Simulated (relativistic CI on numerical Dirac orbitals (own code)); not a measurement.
## Cn⁹⁵⁺: computed level list

Method of calculation: Dirac-Coulomb-Breit CI, KLI orbitals optimised for each configuration, model QED, unscaled Slater integrals (own radial code, finite nucleus).

Configurations in the expansion (outside the closed core [Ne]): 3s²3p⁵, 3s²3p⁴3d, 3s3p⁶, 3s3p⁵3d, 3s3p⁴3d², 3p⁶3d, 3s²3p⁴4s, 3s²3p³3d4p, 3s²3p⁴4p, 3s3p⁴3d4s, 3s²3p⁴4d, 3p⁶4s, 3s²3p⁴4f, 3s3p⁵4s, 3p⁶4p, 3s3p⁵4p, 3p⁵3d4p, 3s²3p⁴5s, 3s3p⁵4d, 3s²3p³4s4p, 3s3p⁵4f, 3s²3p⁴5p, 3s²3p⁴5d, 3s²3p⁴5f, 3s²3p⁴5g, 3s3p⁴4s², 3s²3p⁴6s, 3s²3p⁴6p, 3s²3p³3d², 3s²3p²3d³, 3s3p³3d³, 3s²3p²3d²4s, 3s²3p²3d²4p, 3s²3p²3d²4d, 3p⁵3d², 3p⁴3d³, 3p⁴3d²4s, 3p⁴3d²4p, 3p⁴3d²4d, 3s²3p³3d4s, 3s3p³3d²4s, 3s²3p²3d4s², 3s²3p²3d4s4p, 3s²3p²3d4s4d, 3p⁵3d4s, 3p⁴3d4s², 3p⁴3d4s4p, 3p⁴3d4s4d, 3s²3p³4s², 3s3p³3d4s², 3s²3p²4s²4p, 3s²3p²4s²4d, 3s²3p³4p², 3s²3p²3d4p², 3s3p³3d4p², 3s²3p²4s4p², 3s²3p²4p³, 3s²3p²4p²4d. Double excitations out of closed p, d and f shells are left out; levels of such configurations are missing from the list, as are those of other unlisted configurations, and high levels can miss mixing partners. These lack a partner that the ground configuration has and come out too high: 3s²3p⁴4f, 3s3p⁵4p, 3s²3p⁴5s, 3s3p⁵4d, 3s3p⁵4f.

The lowest level is 3s²3p⁵ ²P°3/2, with 100 % of that term; Hund's rules for 3s²3p⁵ give ²P° with J = 3/2, in agreement.

```tsv
No.	Configuration	Term	J	E (eV)	%	Lifetime (s)	jj configuration (%)
1	3s²3p⁵	²P°	3/2	0.00	100		3p3/2^3 (100)
2	3s²3p⁴3d	²D	3/2	407.18	34	1.20e-10	3p3/2^2 3d3/2 (100)
3	3s²3p⁴3d	⁴D	5/2	418.87	31	3.92e-11	3p3/2^2 3d3/2 (100)
4	3s²3p⁴3d	²F	7/2	419.60	38	5.69e-02	3p3/2^2 3d3/2 (100)
5	3s²3p⁴3d	⁴P	1/2	420.59	53	1.43e-11	3p3/2^2 3d3/2 (100)
6	3s²3p⁴3d	²D	3/2	456.67	65	7.51e-11	3p3/2^2 3d3/2 (100)
7	3s²3p³3d²	⁴F°	3/2	839.99	27	2.04e-11	3p3/2 3d3/2^2 (100)
8	3s²3p³3d²	²G°	7/2	850.93	27	2.80e-11	3p3/2 3d3/2^2 (100)
9	3s²3p³3d²	²F°	5/2	851.13	25	1.35e-11	3p3/2 3d3/2^2 (100)
10	3s²3p³3d²	⁴D°	1/2	852.70	48	8.43e-12	3p3/2 3d3/2^2 (100)
11	3s²3p³3d²	²P°	3/2	898.51	24	1.42e-11	3p3/2 3d3/2^2 (100)
12	3s²3p⁴3d	²F	7/2	940.50	50	1.25e-09	3p3/2^2 3d5/2 (100)
13	3s²3p⁴3d	⁴F	9/2	942.19	67	1.27e-09	3p3/2^2 3d5/2 (100)
14	3s²3p⁴3d	²P	1/2	961.16	65	6.58e-13	3p3/2^2 3d5/2 (100)
15	3s²3p⁴3d	²D	5/2	994.05	57	1.76e-10	3p3/2^2 3d5/2 (100)
16	3s²3p⁴3d	²P	3/2	1005.81	46	1.91e-13	3p3/2^2 3d5/2 (100)
17	3s²3p⁴3d	²D	5/2	1012.42	65	1.36e-13	3p3/2^2 3d5/2 (99)
18	3s²3p²3d³	⁴F	3/2	1302.44	32	6.36e-12	3p1/2^2 3d3/2^3 (100)
19	3s²3p³3d²	⁴G°	9/2	1365.81	33	3.24e-11	3p3/2 3d3/2 3d5/2 (100)
20	3s²3p³3d²	⁴F°	7/2	1375.48	22	2.29e-12	3p3/2 3d3/2 3d5/2 (100)
21	3s²3p³3d²	²H°	11/2	1394.99	44	6.30e-11	3p3/2 3d3/2 3d5/2 (100)
22	3s²3p³3d²	²F°	5/2	1396.57	24	4.41e-13	3p3/2 3d3/2 3d5/2 (100)
23	3s²3p³3d²	⁴D°	3/2	1396.77	33	3.97e-13	3p3/2 3d3/2 3d5/2 (100)
24	3s²3p³3d²	⁴P°	1/2	1397.78	39	4.20e-13	3p3/2 3d3/2 3d5/2 (100)
25	3s²3p³3d²	⁴D°	5/2	1398.51	27	1.32e-12	3p3/2 3d3/2 3d5/2 (100)
26	3s²3p³3d²	²F°	7/2	1405.78	32	4.75e-13	3p3/2 3d3/2 3d5/2 (100)
27	3s²3p³3d²	²G°	7/2	1426.41	24	1.68e-13	3p3/2 3d3/2 3d5/2 (99)
28	3s²3p³3d²	²D°	5/2	1426.80	25	1.79e-13	3p3/2 3d3/2 3d5/2 (100)
29	3s²3p³3d²	²G°	9/2	1434.17	39	1.57e-13	3p3/2 3d3/2 3d5/2 (100)
30	3s²3p³3d²	²P°	3/2	1434.39	23	1.67e-13	3p3/2 3d3/2 3d5/2 (100)
31	3s²3p³3d²	²D°	3/2	1450.32	27	2.24e-13	3p3/2 3d3/2 3d5/2 (100)
32	3s²3p³3d²	²F°	5/2	1458.87	48	2.26e-13	3p3/2 3d3/2 3d5/2 (100)
33	3s²3p³3d²	²P°	1/2	1464.97	49	2.29e-13	3p3/2 3d3/2 3d5/2 (100)
34	3s²3p²3d³	⁴F	5/2	1839.38	33	2.66e-13	3p1/2^2 3d3/2^2 3d5/2 (100)
35	3s²3p²3d³	⁴P	3/2	1849.92	19	2.56e-13	3p1/2^2 3d3/2^2 3d5/2 (100)
36	3s²3p²3d³	²H	9/2	1852.29	28	2.51e-13	3p1/2^2 3d3/2^2 3d5/2 (100)
37	3s²3p²3d³	²G	7/2	1855.93	26	2.50e-13	3p1/2^2 3d3/2^2 3d5/2 (100)
38	3s²3p²3d³	⁴P	1/2	1859.29	31	2.50e-13	3p1/2^2 3d3/2^2 3d5/2 (100)
39	3s²3p²3d³	²D	5/2	1906.27	26	2.41e-13	3p1/2^2 3d3/2^2 3d5/2 (100)
40	3s²3p³3d²	⁴G°	11/2	1918.20	45	4.71e-13	3p3/2 3d5/2^2 (100)
41	3s²3p³3d²	²D°	5/2	1937.62	31	3.06e-13	3p3/2 3d5/2^2 (100)
42	3s²3p³3d²	²F°	7/2	1941.50	32	3.68e-13	3p3/2 3d5/2^2 (100)
43	3s²3p³3d²	⁴F°	9/2	1946.91	42	1.56e-13	3p3/2 3d5/2^2 (100)
44	3s²3p³3d²	²P°	1/2	1971.41	48	1.31e-13	3p3/2 3d5/2^2 (100)
45	3s²3p³3d²	²F°	7/2	1995.65	35	9.38e-14	3p3/2 3d5/2^2 (100)
46	3s²3p³3d²	²D°	5/2	2001.62	33	1.41e-13	3p3/2 3d5/2^2 (100)
47	3s²3p³3d²	²P°	3/2	2002.68	33	2.30e-13	3p3/2 3d5/2^2 (100)
48	3s²3p³3d²	²P°	3/2	2023.21	33	8.38e-14	3p3/2 3d5/2^2 (99)
49	3s²3p²3d³	⁴F	7/2	2390.69	26	1.36e-13	3p1/2^2 3d3/2 3d5/2^2 (100)
50	3s²3p²3d³	⁴F	9/2	2397.97	22	1.36e-13	3p1/2^2 3d3/2 3d5/2^2 (100)
51	3s²3p²3d³	⁴F	3/2	2411.64	23	1.26e-13	3p1/2^2 3d3/2 3d5/2^2 (100)
52	3s²3p²3d³	²H	11/2	2412.00	39	1.34e-13	3p1/2^2 3d3/2 3d5/2^2 (100)
53	3s²3p²3d³	⁴P	5/2	2415.94	23	1.33e-13	3p1/2^2 3d3/2 3d5/2^2 (100)
54	3s²3p²3d³	²P	1/2	2416.27	27	1.26e-13	3p1/2^2 3d3/2 3d5/2^2 (100)
55	3s²3p²3d³	²F	7/2	2431.71	31	1.24e-13	3p1/2^2 3d3/2 3d5/2^2 (100)
56	3s²3p²3d³	²F	5/2	2436.29	27	1.22e-13	3p1/2^2 3d3/2 3d5/2^2 (100)
57	3s²3p²3d³	²D	3/2	2475.90	39	1.13e-13	3p1/2^2 3d3/2 3d5/2^2 (100)
58	3s²3p⁵	²P°	1/2	2946.01	99	2.29e-12	3p1/2 3p3/2^4 (99)
59	3s²3p²3d³	⁴F	9/2	2952.60	27	9.14e-14	3p1/2^2 3d5/2^3 (100)
60	3s²3p²3d³	²D	3/2	2980.50	23	8.40e-14	3p1/2^2 3d5/2^3 (100)
61	3s²3p²3d³	²D	5/2	2998.09	25	8.39e-14	3p1/2^2 3d5/2^3 (100)
62	3s3p⁶	²S	1/2	3310.13	51	2.34e-14	3s (51)
63	3s²3p⁴3d	⁴D	1/2	3336.86	60	5.28e-14	3p1/2 3p3/2^3 3d3/2 (79)
64	3s²3p⁴3d	⁴F	3/2	3348.36	37	2.76e-12	3p1/2 3p3/2^3 3d3/2 (99)
65	3s²3p⁴3d	²G	7/2	3356.91	60	5.02e-12	3p1/2 3p3/2^3 3d3/2 (100)
66	3s²3p⁴3d	⁴F	5/2	3357.81	51	2.46e-13	3p1/2 3p3/2^3 3d3/2 (100)
67	3s²3p⁴3d	²D	5/2	3418.41	40	6.37e-15	3p1/2 3p3/2^3 3d3/2 (99)
68	3s²3p⁴3d	²D	3/2	3426.21	34	6.22e-15	3p1/2 3p3/2^3 3d3/2 (99)
69	3s²3p⁴3d	²P	1/2	3451.24	31	2.49e-15	3p1/2 3p3/2^3 3d3/2 (71)
70	3s3p⁵3d	⁴P°	1/2	3693.48	74	2.57e-14	3s 3p3/2^3 3d3/2 (85)
```

Energies count from the lowest computed level; ° marks odd parity; lifetimes are radiative, by E1, M1, E2, M2, E3 decay to levels of this space only. Filled j subshells are mostly left out of the jj labels.

The mean weight of the leading LS term, summed over parents, in these 70 levels is 39 %, and that of the leading jj configuration (from the same eigenvectors) 98 %, so jj coupling describes them better and the LS labels are nominal.

At this charge energies of transitions that change n are usually good to better than 1 %, and those within a shell (Δn = 0) to a few per cent.

LS names give the leading component of a level, which can be under half, so a name can repeat, a term be missing and a line seem to break the LS rules.

Run time: the run behind this took 24 s on one thread of Arm Neoverse N1. The host was shared with other jobs.
